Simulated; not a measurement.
`S[CH2][GaH2]` + `NB1CS1` → `[GaH2][NH]B1CS1` + CH₃SH at 400 K and 1 bar (ligand exchange at a Ga–C bond).

Gas-phase electronic energies from the program, PBE0-D4/def2-TZVP geometries. CBS: MP2 limit from def2 TZ/QZ plus the TZ coupled-cluster correction, frozen cores. This one scheme is used for every species. For Ga outer-core shells are correlated without core-valence functions, which leaves a few kJ/mol of doubt a bond. Scalar relativity is left out up to krypton. One conformer a species, not always the lowest. Close contacts that the SMILES don't draw, and that count in the energies: Ga···S 2.62 Å in `S[CH2][GaH2]`.

```json
{"species": "`S[CH2][GaH2]`", "CCSD(T)/CBS energy (Eh)": "-2362.75499", "H − E (kJ/mol)": "156.9", "S (J/(mol·K))": "338.8"}
{"species": "`NB1CS1`", "CCSD(T)/CBS energy (Eh)": "-517.77714", "H − E (kJ/mol)": "178.2", "S (J/(mol·K))": "313.0"}
{"species": "`[GaH2][NH]B1CS1`", "CCSD(T)/CBS energy (Eh)": "-2442.32425", "H − E (kJ/mol)": "196.7", "S (J/(mol·K))": "387.2"}
{"species": "CH₃SH", "CCSD(T)/CBS energy (Eh)": "-438.22835", "H − E (kJ/mol)": "138.7", "S (J/(mol·K))": "269.4"}
```

H − E and S are ideal-gas, rigid-rotor, harmonic terms from PBE0-D4/def2-TZVP, for one conformer and one mirror image of each species. 1 Eh = 2625.50 kJ/mol, R = 8.31446 J/(mol·K).

Question: By hand: ΔE, ΔH, ΔS and ΔG.

Answer: ΔE = (-2442.32425) + (-438.22835) − (-2362.75499) − (-517.77714) = -0.02047 Eh = -53.7 kJ/mol. Δ(H − E) = 196.7 + 138.7 − 156.9 − 178.2 = 0.3, so ΔH = -53.4 kJ/mol. ΔS = 387.2 + 269.4 − 338.8 − 313.0 = 4.8 J/(mol·K). ΔG = -53.4 − 400 × (4.8)/1000 = -55.3 kJ/mol.

Question: By hand: the equilibrium constant, and the temperature at which ΔG would vanish if ΔH and ΔS stayed fixed.

Answer: log₁₀ K = −ΔG/(RT ln 10) = 7.2. ΔH and −TΔS have one sign here, so there is no such temperature. One of them is within its doubt of zero, so this could turn.

The number of gas molecules stays the same, so ΔS is small and ΔH decides. A doubt of 5 kJ/mol in ΔE shifts log₁₀ K by 0.7 here. Other conformers and mirror images would add mixing entropy, several J/(mol·K) or more a flexible species. These are equilibria of isolated gas molecules and say nothing of rates. Largest T1 diagnostic: 0.014 (customary marks: 0.02 for closed shells, 0.045 for open ones).

Wall times of runs on species here (6 to 10 atoms): PBE0-D4/def2-TZVP relaxation (4 runs), 2.7 to 33 s each on 2 to 4 threads, plus one NVIDIA H100 GPU for one of the runs; PBE0-D4/def2-TZVP vibrational analysis (4 runs), 7.5 s to 2.6 min each on 2 to 4 threads, plus one NVIDIA H100 GPU for one of the runs. They ran on various AMD EPYC, Arm Neoverse and Intel Xeon processors. The hosts and some GPUs were shared with other jobs. The program was a development build.
